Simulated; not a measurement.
The numbers below are computed, except where a source is named.
All-electron atom: the francium ion Fr84+ in [He] 2s1 (the NIST ground configuration). Level of theory: Dirac Kohn-Sham, BLYP, spin-unpolarised, spherical densities, finite nucleus; Fermi nuclear charge, rms radius 5.6951 fm (a radial shooting solver on a logarithmic mesh with Libxc functionals).

Unscreened Slater integrals over Kohn-Sham orbitals (hartree). Large and small components are both included.

integral          value
F0(2s1/2,2s1/2)  15.415
F0(2s1/2,1s1/2)  22.527
G0(2s1/2,1s1/2)  2.9659
F0(1s1/2,1s1/2)  64.927

Timing: the calculation behind this took 0.03 s of wall time on one thread (processor not recorded).
